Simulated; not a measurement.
System: C6H11, charge 0, multiplicity 2. It need not be the lowest isomer of its formula. 
Geometry from a B3LYP-D3(BJ)/def2-TZVP optimisation:
```
C
C 1 1.4893
H 2 1.0926 1 111.67
H 2 1.0929 3 108.43 1 -123.21
H 2 1.1013 3 106.46 4 -114.47
C 1 1.4894 2 118.97 3 -163.20
H 6 1.0927 1 111.75 2 163.90
H 6 1.0932 7 108.36 1 123.25
H 6 1.1024 7 106.70 8 113.98
C 1 1.5009 2 118.44 3 37.69
H 10 1.0943 1 110.20 2 -45.11
H 10 1.0954 11 107.56 1 119.44
C 10 1.5090 11 108.76 12 118.10
C 13 1.3270 10 124.96 11 9.38
H 14 1.0827 13 121.75 10 177.92
H 14 1.0845 15 116.85 13 -179.73
H 13 1.0868 14 119.27 15 0.60
```
Charge 0, spin multiplicity 2.

Wanted: atomisation energy (electronic, to ground-state atoms); the coupled-cluster value holds the core correlation from cc-pwCVTZ, in kcal/mol. Cores are frozen in the correlated levels unless marked. Open shells are spin-unrestricted. No spin-orbit coupling. No relativistic terms. CBS(X,Y): correlation extrapolated as X^-3; Hartree-Fock from the larger set. [CCSD(T)-MP2]/basis is that difference in the basis named.

Level to compare with: RI-MP2/CBS(cc-pVTZ,cc-pVQZ)+[CCSD(T)-MP2]/cc-pVTZ plus the core term, 1645.8 kcal/mol. It is a level with limits of its own, and the differences hold the functionals' basis error too.

Rank these functionals by how close they come to RI-MP2/CBS(cc-pVTZ,cc-pVQZ)+[CCSD(T)-MP2]/cc-pVTZ, closest first: B3LYP/def2-TZVPD; SVWN5/def2-TZVPD; r2SCANh/def2-TZVPD.

r2SCANh/def2-TZVPD (hybrid meta-GGA, 1640.2 kcal/mol, difference -5.6), B3LYP/def2-TZVPD (global hybrid, 1632.0 kcal/mol, difference -13.8), SVWN5/def2-TZVPD (LDA, 1863.0 kcal/mol, difference 217.2)
